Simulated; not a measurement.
An input meant for CH₆BeSi⁺, that is BeMe(SiH3) with one electron fewer (charge 1, doublet; scaled by 1.25).

```yaml
crystal:
  periodic: [false, false, false]
  atoms:
    - {symbol: Be, position_ang: [0.009615, 0.009530, 0.353007]}
    - {symbol: C, position_ang: [-0.003058, -0.020424, 2.445801]}
    - {symbol: H, position_ang: [-1.253445, -0.266452, 2.950680]}
    - {symbol: H, position_ang: [0.410527, 1.167049, 2.990623]}
    - {symbol: H, position_ang: [0.820043, -0.990883, 2.955261]}
    - {symbol: Si, position_ang: [0.006978, 0.025009, -2.387311]}
    - {symbol: H, position_ang: [1.663106, 0.491960, -3.110483]}
    - {symbol: H, position_ang: [-1.231080, 1.229237, -3.095270]}
    - {symbol: H, position_ang: [-0.422686, -1.645014, -3.102309]}
basis:
  gaussian: {orbitals: def2-TZVP, fitting: {mean_field: cc-pVTZ-jkfit}, final_grid: {core_spheres: 8, valence_spheres: 7, degree: 23}, nuclear_model: gaussian}
total_charge: 1
magnetization: {spin_polarized: true, initial_magnetization: 1}
hamiltonian: {xc: {name: SPW92}}
multiplicity: 3
output: {forces: true}
```

```sh
$ dft run in.yaml --threads 4 --pin off --events-out ev --progress --plain --max-ram 3916MiB
```

It prints (some lines left out):

```
Error: YAML parse error: error: line 18 column 1: unknown field `multiplicity`, expected one of crystal, accuracy, basis, kpoints, hamiltonian, magnetization, projection, total_charge, correlation, batch, efield, external_charges, scf, relax, neb, saddle, md, ramp, phonons, dielectric, real_time, elastic, magnetic_configurations, gw, evaluate, workflow, output, checkpoint, execution
16 | magnetization: {spin_polarized: true, initial_magnetization: 1}
17 | hamiltonian: {xc: {name: SPW92}}
18 | multiplicity: 3
19 | output: {forces: true}
```

In this input the input holds a key that doesn't belong there (the spin goes under magnetization). The program refused the input.

Timing: the run behind this (9 atoms in its input) lasted 0.05 s of wall time on 4 threads of Intel Xeon at 2.5 GHz. The host was shared, so the time is rough. The program was a development build.
